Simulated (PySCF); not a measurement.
These compounds are isomers of formula C7H10NOP.

A. `N(c1oc(C=C)pc1)(C)C`
B. SMILES C1=CN([P@](C=C)(C)=O)C=C1
C. SMILES C#C[P@](=N)(C(C)=O)C1CC1

Spectrum 1. $^{13}$C{$^{1}$H} NMR (computed): δ 192.7 (C), 168.5 (C), 137.0 (CH), 110.3 (CH2), 98.9 (CH), 39.8 (CH3).

Spectrum 2. $^{13}$C{$^{1}$H} NMR (computed): δ 218.9 (C), 100.7 (CH), 84.0 (C), 29.8 (CH3), 10.3 (CH), 5.2 (CH2), 3.8 (CH2).

Spectrum 3. $^{13}$C{$^{1}$H} NMR (computed): δ 142.2 (CH2), 140.4 (CH), 122.7 (CH), 117.8 (CH), 22.2 (CH3).

How the numbers were obtained: geometry from GFN2-xTB, shielding tensors at PBE0/pcSseg-1 (GIAO), in PySCF (equivalent nuclei averaged, single conformer, non-relativistic Hamiltonian, in vacuum).

Scale: TMS for $^{13}$C (σref 186.93) (reference shieldings calculated alike). Splittings of carbon signals by F and P are missing where no couplings were computed. Shifts are as computed. Against solution values, carbons near 30 ppm lie about +3 ppm off and those near 130 ppm about +5 ppm. Of 1211 compounds with measured shifts, 218 miss one by over three times the rms of a fit or turn the order of signals round; such compounds aren't used in these exercises.

Question: Match each spectrum to its structure.

Answer: 1–A, 2–C, 3–B.

- Spectrum 1 (A): 6 $^{13}$C signals; δC 168.5 is an aromatic carbon bearing nitrogen; δC 137.0 is an alkene CH.
- Spectrum 2 (C): 7 $^{13}$C signals; δC 100.7 is a terminal alkyne carbon; δC 84.0 is an alkyne carbon.
- Spectrum 3 (B): 5 $^{13}$C signals; δC 142.2 is a terminal =CH2 carbon; δC 140.4 is an alkene CH.

Cost: 3 timed runs behind this (PBE0/pcSseg-1 NMR shielding; inputs of 20 atoms) took 40 to 58 s of wall time each, on one thread of Arm Neoverse V2 (where recorded). Some hosts were shared with other jobs, which can slow a run.
